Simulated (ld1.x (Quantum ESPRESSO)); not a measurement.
**O: excitation energies, all-electron against PAW**

ld1.x (Quantum ESPRESSO) 7.5 input, shortened:

```
&input
   title='O', zed=8., rel=1, dft='PBE', iswitch=3,
   config='[He] 2s2 2p4 3d-2'
 /
 &inputp
   pseudotype=3, lpaw=.true., tm=.true., lloc=-1, rcloc=0.70,
   nlcc=.true., rcore=0.65,
   which_augfun='PSQ', rmatch_augfun_nc=.true.
 /
6
2S  1  0   2.00   0.00  0.95  1.00  0.0
2S  1  0   0.00  -1.10  0.95  1.00  0.0
2P  2  1   4.00   0.00  1.00  1.10  0.0
2P  2  1   0.00   1.60  1.00  1.10  0.0
3D  3  2  -2.00   0.05  0.80  0.90  0.0
3D  3  2  -2.00   1.35  0.80  0.90  0.0
 &test
   configts(1)='2s2 2p4'
 /
```

Energies are relative to the spin-unpolarised reference configuration 2s2 2p4; without spin polarisation the order of configurations can differ from experiment.

Its overlap operator is not positive definite in a basis up to 400 Ry (lowest eigenvalue d -39.04), so the file is unfit for use: the generalised eigenproblem breaks down once the basis is large enough, and its test numbers describe a broken file.

| valence configuration | charge | ΔE all-electron (eV) | error AE − PS (meV) |
| --- | --- | --- | --- |
| 2s2 2p3 | +1 | 16.431 | -0.8 |
| 2s2 2p2 | +2 | 50.017 | -2.1 |
| 2s2 2p1 | +3 | 103.886 | -3.6 |
| 2s2 2p0 | +4 | 180.791 | -6.4 |
| 2s2 2p4.3 | -0.3 | -2.123 | +0.2 |
| 2s1 2p5 | 0 | 14.950 | -0.7 |
| 2s1 2p4 | +1 | 31.659 | -1.6 |

Levels in the configuration 2s2 2p2:

```tsv
level	all-electron (eV)	pseudo (eV)
2s	-58.346	-58.348
2p	-43.242	-43.242
```

The ghost test of this file was not conclusive.

Run time: the run behind this took 1.3 s of wall time on one thread (processor not recorded).
